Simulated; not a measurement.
The numbers below are computed, except where a source is named.
Task: Rf3+, 101 electrons, occupied as [Rn] 5f14 7s1 (the NIST ground configuration). Level of theory: non-relativistic Kohn-Sham, Wu-Cohen GGA, spin-polarised, spherical densities, point nucleus; open shells are filled with parallel spins first (spin-orbit coupling, left out, can overturn this in heavy ions); relativity is left out, which matters for an element this heavy (a radial shooting solver on a logarithmic mesh with Libxc functionals). Some entries of the table are withheld. Estimate them.

orbital  occ.  eigenvalue (eV)  r(max) (bohr)  <r> (bohr)
1s up       1        -129606.5       0.009651     0.01453
1s down     1        -129606.5       0.009651     0.01453
2s up       1        -23064.01        0.05204     0.06053
2s down     1        -23064.00        0.05204     0.06053
2p up       3        -22409.84        0.04021     0.05096
2p down     3        -22409.84        0.04021     0.05096
3s up       1        -6066.509         0.1396      0.1493
3s down     1        -6066.504         0.1396      0.1493
3p up       3        -5737.105         0.1304      0.1411
3p down     3        -5737.100         0.1304      0.1411
3d up       5        -5120.569         0.1011      0.1217
3d down     5        -5120.564         0.1011      0.1217
4s up       1        -1647.207         0.2996      0.3117
4s down     1        -1647.197         0.2996      0.3117
4p up       3        -1488.349         0.2953      0.3092
4p down     3        -1488.339         0.2953      0.3092
4d up       5        -1190.085         0.2813      0.3015
4d down     5        -1190.075         0.2813      0.3015
4f up       7        -771.4730         0.2331      0.2813
4f down     7        -771.4645         0.2331      0.2813
5s up       1        -388.2100         0.5966      0.6231
5s down     1        -388.1929         0.5966      0.6230
5p up       3        -321.8061         0.6089      0.6425
5p down     3        -321.7878         0.6089      0.6425
5d up       5        -202.8070         0.6373      0.6931
5d down     5        -202.7844         0.6373      0.6930
6s up       1         -76.7762          1.266         (1)
6s down     1         -76.6623          1.266         (2)
5f up       7         -58.2000            (3)      0.8782
5f down     7         -58.1575            (4)      0.8775
6p up       3         -57.6186          1.372       1.535
6p down     3         -57.4350          1.371       1.528
7s up       1              (5)          2.941       3.147
7s down     0              (6)          2.918       3.112

Result: 
(1) 6s up <r> (bohr): 1.388
(2) 6s down <r> (bohr): 1.385
(3) 5f up r(max) (bohr): 0.7158
(4) 5f down r(max) (bohr): 0.7157
(5) 7s up eigenvalue (eV): -24.2073
(6) 7s down eigenvalue (eV): -22.8676

Cost: the calculation behind this took 0.27 s (wall time) on one thread (processor not recorded).
